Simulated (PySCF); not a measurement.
Predicted microwave data (wB97X-D/def2-SVPD in PySCF (dipole) on a GFN2-xTB geometry, gas phase) for one isomer of C4H12OSi2:

| Quantity | Value |
| --- | --- |
| Rotational constants | A = 2540, B = 1309, C = 1111 MHz |
| Dipole components | \|μa\| = 2.44 D, \|μb\| = 1.19 D, \|μc\| = 0.06 D |
| Inertial defect | -130.25 u·Å² |
| κ | -0.72 |

**Question.** Which structure is it? (One computed conformer of each.)
A. `[SiH3:1][O:2][SiH:3]1[CH2:4][CH2:5][CH2:6][CH2:7]1` with Si1–O2–Si3–C4 -140°, O2–Si3–C4–C5 -134°, Si3–C4–C5–C6 41°, C4–C5–C6–C7 -52°, C5–C6–C7–Si3 35°
B. `[CH3:1][C:2]([CH3:3])([CH:4]=[O:5])[SiH2:6][SiH3:7]` with C1–C2–C4–O5 -56°, C1–C2–Si6–Si7 68°
C. `[SiH3:1][CH2:2][C@H:3]1[CH2:4][CH2:5][SiH2:6][O:7]1` with Si1–C2–C3–C4 -152°, C2–C3–C4–C5 158°, C3–C4–C5–Si6 -34°, C4–C5–Si6–O7 19°, C5–Si6–O7–C3 2°
D. `[CH3:1][CH2:2][O:3][SiH:4]1[CH2:5][SiH2:6][CH2:7]1` with C1–C2–O3–Si4 -178°, C2–O3–Si4–C5 -76°

**Answer.** B. It is CC(C)(C=O)[SiH2][SiH3], an asymmetric top, point group C1. The candidates at the same level (rigid rotor, commonest isotopes):

```
                 SMILES  A (MHz)  B (MHz)  C (MHz)  μa (D)  μb (D)  μc (D)  Δ (u·Å²)  point group                        rotor
     [SiH3]O[SiH]1CCCC1     4210    898.6    833.2    0.22    0.07    0.05    -75.87           C1  near-prolate asymmetric top
[SiH3]C[C@H]1CC[SiH2]O1     3533     1144    915.1    1.88    1.45    0.05    -32.58           C1               asymmetric top
     CCO[SiH]1C[SiH2]C1     4146    850.2    832.0    0.92    0.75    0.30   -108.94           C1  near-prolate asymmetric top
 CC(C)(C=O)[SiH2][SiH3]     2540     1309     1111    2.44    1.19    0.06   -130.25           C1               asymmetric top
```

`[SiH3]O[SiH]1CCCC1` has A 66 % too high; `CCO[SiH]1C[SiH2]C1` has A 63 % too high; `[SiH3]C[C@H]1CC[SiH2]O1` has A 39 % too high. No structure here is proved a minimum.

Timing: 4 timed runs behind this (TDDFT wB97X-D/def2-SVPD; inputs of 19 atoms) took 35 s to 2.8 min of wall time each, on one thread of Intel Xeon at 2.5 GHz (where recorded). Some hosts were shared with other jobs.
